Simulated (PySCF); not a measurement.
## Radial density of Po⁻ (polonium, charge -1)

UHF, [Xe] 4f14 5d10 6s2 6p5, 2P determinant. Computed with PySCF 2.14 in x2c-TZVPPall with one added diffuse shell each of s, p, d, f type (12s8p7d4f, 99 functions), with scalar relativity by spin-free X2C-1e.

```
r (bohr)  4πr²ρ (e/bohr)  4πr²(ρα − ρβ)
  0.0126           116.9         0.0024
  0.0212           104.3         0.0070
  0.0356           144.0         0.0088
  0.0598           148.9        -0.0023
   0.101           132.4         0.0066
   0.169           128.9         0.0039
   0.285           94.63         0.0230
   0.479           65.67         0.0013
   0.806           27.93         0.0499
    1.36           11.09         0.0523
    2.28           3.649         0.4681
    3.83           1.055         0.1808
    6.45          0.1107         0.0059
    10.8        0.002377        -0.0003
```

Densities and radii are taken from the X2C orbitals without a picture-change correction, which distorts them close to the nucleus.

Spin-orbit coupling, absent here, splits the open shell strongly.

Q: Where is the radial spin density 4πr²(ρα − ρβ) most negative, and why is it negative at all?

A: Around r = 0.0598 bohr, down to -0.0023 e/bohr: exchange with the open shell polarises the paired shells in an unrestricted calculation.
